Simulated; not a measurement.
Fe(PH3)2(CO)3 (C₃H₆FeO₃P₂), relaxed as a singlet with RKS r2SCAN-D4/def2-SVP, starting from the GFN2-xTB geometry. Force threshold 0.02 eV/Å.

Start:

```xyz
15

Fe    0.008   -0.007   -0.006
P    -1.134    0.798   -1.608
H    -0.754    0.682   -2.946
H    -1.420    2.160   -1.716
H    -2.452    0.413   -1.859
P     1.123   -0.802    1.619
H     1.743    0.010    2.569
H     2.247   -1.610    1.445
H     0.558   -1.642    2.578
C     1.452    0.905   -0.563
O     2.374    1.492   -0.915
C    -0.286   -1.666   -0.627
O    -0.478   -2.725   -1.029
C    -1.128    0.749    1.158
O    -1.852    1.243    1.900
```

| step | energy (eV) | largest force component (eV/Å) | SCF passes |
| --- | --- | --- | --- |
| 1 | -62293.3778 | 1.857 | 36 |
| 2 | -62293.5678 | 0.585 | 22 |
| 3 | -62293.5816 | 0.037 | 22 |
| 4 | -62293.5819 | 0.039 | 24 |
| 5 | -62293.5820 | 0.012 | 24 |

Force components are those of the run's own axes.

End:

```xyz
15

Fe    0.002   -0.002   -0.001
P    -1.155    0.816   -1.647
H    -0.694    0.651   -2.983
H    -1.403    2.216   -1.702
H    -2.493    0.377   -1.850
P     1.150   -0.819    1.652
H     1.763    0.064    2.585
H     2.286   -1.634    1.386
H     0.514   -1.678    2.591
C     1.422    0.896   -0.549
O     2.355    1.488   -0.909
C    -0.291   -1.636   -0.609
O    -0.485   -2.709   -1.010
C    -1.118    0.739    1.147
O    -1.853    1.232    1.900
```

By distances, no bond broke or formed. The bond that changes most is Fe1–P6, from 2.12 to 2.17 Å (atoms count from 1).

No frequencies were taken in this run, so the end may be a saddle point.

Run time 40 s (4 threads of Arm Neoverse N1 on a shared host).
